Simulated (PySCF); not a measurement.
**Steps of a relaxation of Ac(OCH3)3**

Ac(OCH3)3 (singlet). PySCF 2.14.0, RKS B3LYP, Ac Stuttgart RSC 1997 with ECP60, O def2-SVP, C def2-SVP, H def2-SVP; non-relativistic Hamiltonian with scalar-relativistic core potentials where named; density fitting; no spin-orbit coupling. Origin of the start: displaced along the imaginary mode. Columns: position (Å) and force (eV/Å). Energies are counted from the last step; some of the 4 steps are shown. Forces carry noise of the integration grid, about 0.01 to 0.03 eV/Å.

Run from Python with OMP_NUM_THREADS=4. Where DIIS fails, smearing, a level shift and second-order steps follow.
It took 58 s on 4 threads of Intel(R) Xeon(R) 6975P-C (Granite Rapids), on a shared host, from the converged density of the start.

```xyz
16
step 0  E = 0.101 eV
Ac    0.0000    0.0000   -0.0014     0.00    0.00    0.00
O     2.2625    0.0023    0.0013     0.08    0.00    0.00
C     3.6532   -0.0009    0.0058     0.51    0.01    0.00
H     4.0721    0.3026   -1.0058    -0.19   -0.22    0.73
H     4.0693    0.7261    0.7735    -0.19   -0.53   -0.56
H     4.0707   -1.0292    0.2500    -0.20    0.74   -0.18
O    -1.1332    1.9582    0.0013    -0.03    0.07    0.00
C    -1.8258    3.1642    0.0058    -0.27    0.43    0.00
H    -2.2982    3.3752   -1.0058     0.29   -0.06    0.73
H    -2.6635    3.1611    0.7735     0.55    0.10   -0.56
H    -1.1440    4.0399    0.2500    -0.54   -0.54   -0.18
O    -1.1293   -1.9605    0.0013    -0.04   -0.07    0.00
C    -1.8274   -3.1633    0.0058    -0.25   -0.45    0.00
H    -1.7740   -3.6779   -1.0058    -0.10    0.28    0.73
H    -1.4058   -3.8872    0.7735    -0.36    0.43   -0.56
H    -2.9267   -3.0107    0.2500     0.74   -0.20   -0.18
```

```xyz
16
step 1  E = 0.001 eV
Ac    0.0000    0.0000   -0.0018     0.00    0.00    0.00
O     2.2628    0.0023    0.0013    -0.01    0.00    0.00
C     3.6518   -0.0006    0.0058     0.13    0.00    0.00
H     4.0771    0.2940   -0.9764    -0.04    0.00   -0.01
H     4.0741    0.7054    0.7514    -0.04    0.00    0.01
H     4.0743   -0.9998    0.2429    -0.04    0.00    0.00
O    -1.1334    1.9585    0.0013     0.01   -0.01    0.00
C    -1.8253    3.1628    0.0058    -0.07    0.11    0.00
H    -2.2932    3.3839   -0.9764     0.02   -0.03   -0.01
H    -2.6479    3.1756    0.7514     0.02   -0.04    0.01
H    -1.1713    4.0284    0.2429     0.02   -0.03    0.00
O    -1.1294   -1.9608    0.0013     0.02    0.01    0.00
C    -1.8264   -3.1622    0.0058    -0.07   -0.11    0.00
H    -1.7839   -3.6779   -0.9764     0.02    0.03   -0.01
H    -1.4262   -3.8809    0.7514     0.02    0.03    0.01
H    -2.9030   -3.0286    0.2429     0.02    0.04    0.00
```

```xyz
16
step 2  E = 0.000 eV
Ac    0.0000    0.0000   -0.0039     0.00    0.00    0.00
O     2.2631    0.0025    0.0005    -0.03    0.00    0.00
C     3.6531   -0.0005    0.0058     0.02    0.00    0.00
H     4.0736    0.2945   -0.9778     0.00    0.00    0.00
H     4.0696    0.7061    0.7534     0.00    0.00    0.00
H     4.0700   -1.0012    0.2438     0.00    0.00    0.00
O    -1.1337    1.9587    0.0005     0.02   -0.03    0.00
C    -1.8261    3.1639    0.0058    -0.01    0.02    0.00
H    -2.2918    3.3805   -0.9778     0.00    0.00    0.00
H    -2.6463    3.1713    0.7534     0.00    0.00    0.00
H    -1.1679    4.0253    0.2438     0.00    0.00    0.00
O    -1.1294   -1.9611    0.0005     0.02    0.03    0.00
C    -1.8270   -3.1635    0.0058    -0.01   -0.02    0.00
H    -1.7817   -3.6751   -0.9778     0.00    0.00    0.00
H    -1.4233   -3.8774    0.7534     0.00    0.00    0.00
H    -2.9020   -3.0241    0.2438     0.00    0.00    0.00
```

Question: Where does the relaxation end?

Answer: It converges at step 3 in C3:
```xyz
16
step 3  E = 0
Ac    0.0000    0.0000   -0.0067
O     2.2626    0.0026   -0.0003
C     3.6534   -0.0006    0.0062
H     4.0742    0.2948   -0.9772
H     4.0689    0.7063    0.7539
H     4.0695   -1.0016    0.2440
O    -1.1335    1.9582   -0.0003
C    -1.8262    3.1642    0.0062
H    -2.2923    3.3810   -0.9772
H    -2.6461    3.1706    0.7539
H    -1.1674    4.0251    0.2440
O    -1.1291   -1.9608   -0.0003
C    -1.8272   -3.1636    0.0062
H    -1.7818   -3.6757   -0.9772
H    -1.4228   -3.8769    0.7539
H    -2.9021   -3.0235    0.2440
```

Question: How did the contacts change?

Answer: 
| contact | start (Å) | end (Å) |
| --- | --- | --- |
| Ac1–O2 (OCH3) | 2.262 | 2.263 |
| Ac1–O7 (OCH3) | 2.262 | 2.263 |
| Ac1–O12 (OCH3) | 2.262 | 2.263 |


No frequency check is given that shows the relaxed geometry to be a minimum, and it was reached by following one of several unstable modes of a saddle point.
